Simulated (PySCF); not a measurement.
Two species compared at the same levels of theory.

First species: 4-fluoro-2-methylaniline, C7H8FN.
SMILES: `c1c(cc(c(N)c1)C)F`

Second species: C3H10OSi3.
InChI=1S/C3H10OSi3/c1-3(2-4)7(5)6/h2,7H,1H2,5-6H3

Levels: PBE0/def2-SVPD for dipole moment, HOMO energy, LUMO energy, HOMO–LUMO gap, static isotropic polarisability and electronic spatial extent ⟨r²⟩ about the centre of nuclear charge; TDDFT PBE0/def2-SVPD for lowest singlet excitation; TDA PBE0/def2-SVPD for lowest triplet excitation (Tamm–Dancoff); GFN2-xTB for rotational constant A and rotational constant C. Geometries: GFN2-xTB. All species are isolated and taken at one optimised geometry, non-relativistic unless stated. Electronic properties by PySCF.

Dipoles, sizes and rotational constants follow the conformer. The torsions of the flexible species, by atom-mapped SMILES:
- `[CH3:1][c:2]1[cH:3][c:4]([F:5])[cH:6][cH:7][c:8]1[NH2:9]`: H–N9–C8–C7 156°, H–N9–C8–C7 19°
- `[CH2:1]=[C:2]([CH:3]=[O:4])[SiH:5]([SiH3:6])[SiH3:7]`: C1–C2–C3–O4 180°, C1–C2–Si5–Si6 115°

```json
{"property": "dipole moment", "column X": "3.30 D", "column Y": "3.01 D"}
{"property": "HOMO energy", "column X": "-5.88 eV", "column Y": "-7.78 eV"}
{"property": "LUMO energy", "column X": "-0.25 eV", "column Y": "-2.24 eV"}
{"property": "HOMO–LUMO gap", "column X": "5.63 eV", "column Y": "5.54 eV"}
{"property": "lowest singlet excitation", "column X": "4.68 eV", "column Y": "3.64 eV"}
{"property": "lowest triplet excitation (Tamm–Dancoff)", "column X": "3.71 eV", "column Y": "3.13 eV"}
{"property": "static isotropic polarisability", "column X": "90.1 au", "column Y": "128.7 au"}
{"property": "electronic spatial extent ⟨r²⟩ about the centre of nuclear charge", "column X": "1211 bohr²", "column Y": "1528 bohr²"}
{"property": "rotational constant A", "column X": "3.043 GHz", "column Y": "1.308 GHz"}
{"property": "rotational constant C", "column X": "0.917 GHz", "column Y": "0.922 GHz"}
```

Question: Which column belongs to which species?

Answer: Column X is the first species and column Y the second. The first has 17 atoms and 66 electrons, the second 17 and 78.

Question: How does each property change from the first species to the second?

Answer: dipole moment -0.29 D; HOMO energy -1.90 eV; LUMO energy -1.99 eV; HOMO–LUMO gap -0.09 eV; lowest singlet excitation -1.04 eV; lowest triplet excitation (Tamm–Dancoff) -0.58 eV; static isotropic polarisability +38.6 au; electronic spatial extent ⟨r²⟩ about the centre of nuclear charge +317 bohr²; rotational constant A -1.735 GHz; rotational constant C +0.005 GHz.

On the first: In wavenumbers S1 is 37800 cm⁻¹ (1 eV = 8065.54 cm⁻¹). S1 lies 0.95 eV below the HOMO–LUMO gap; its leading configuration is HOMO→LUMO, weight 0.91.

On the second: A dipole of 3.01 D is allowed in Cs, and pure rotational transitions are dipole-allowed. The vertical singlet–triplet gap S1 − T1 is 0.51 eV (TDDFT singlet less Tamm–Dancoff triplet; S1: HOMO→LUMO, weight 0.95; T1: HOMO→LUMO, weight 0.90). GFN2-xTB frequencies show an imaginary mode (40i cm⁻¹), so this geometry is no minimum at that level.

Run times: of two timed runs behind this (TDDFT PBE0/def2-SVPD; inputs of 17 atoms), the shorter took 2.2 min of wall time and the longer 2.3 min, on one thread of Intel Xeon at 2.5 GHz (where recorded). Some hosts were shared with other jobs, which can slow a run.
